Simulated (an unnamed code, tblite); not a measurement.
# Ligand exchange: InCl + C2H3F3 → InF + C2H3ClF2

Species: InCl, singlet; C2H3F3 `CC(F)(F)F`, singlet; InF, singlet; C2H3ClF2 (1-chloro-1,1-difluoroethane) `CC(F)(F)Cl`, singlet. The partners trade Cl for F: In–Cl and C–F bonds give way to In–F and C–Cl.

Shapes, held fixed at every level: PBE0-D4/def2-TZVP. Programs: unnamed code, tblite 0.8.0. The zero-point and thermal change to 298 K, harmonic and unscaled (PBE0-D4/def2-TZVP), is -3.0 kJ/mol.

Estimate ΔH(298 K) of this reaction.

The highest level, CCSD(T)/def2-TZVPP, gives ΔH(298 K) = +83.7 kJ/mol; the levels span +61.6 to +136.6. The column of differences is taken from that level and isn't an error. No measured value is set beside it here. For atoms past krypton def2 sets carry core potentials with scalar relativity. Outer-core shells of In are correlated, in sets that cover them unevenly. Core time is wall time times threads, on shared x86 and Arm servers, and rough.

```csv
level,kind,ΔH(298 K) (kJ/mol),less CCSD(T)/def2-TZVPP,core time (sum over the molecules)
GFN1-xTB,semi-empirical,+61.6,-22.1,–
HF/def2-SVP,Hartree–Fock,+136.6,+52.9,–
HF/def2-TZVPP,Hartree–Fock,+117.4,+33.7,–
PBE-D4/def2-TZVPP,GGA,+69.5,-14.2,13 s
r2SCAN-D4/def2-TZVPP,meta-GGA,+80.2,-3.5,22 s
B3LYP-D4/def2-TZVPP,global hybrid,+78.3,-5.4,21 s
PBE0-D4/def2-TZVPP,global hybrid,+84.7,+1.0,16 s
wB97M-V/def2-TZVPP,range-separated hybrid,+80.7,-3.0,45 s
CCSD(T)/def2-TZVPP,coupled cluster or CI,+83.7,0.0,4.5 min
```

Run times on various AMD EPYC and Intel Xeon processors (where recorded), for example: PBE0-D4/def2-TZVP vibrational analysis in the unnamed code (4 runs, 2 to 8 atoms), 7.5 to 76 s each on 2 to 4 threads. Some hosts were shared, and the unnamed code was a development build.
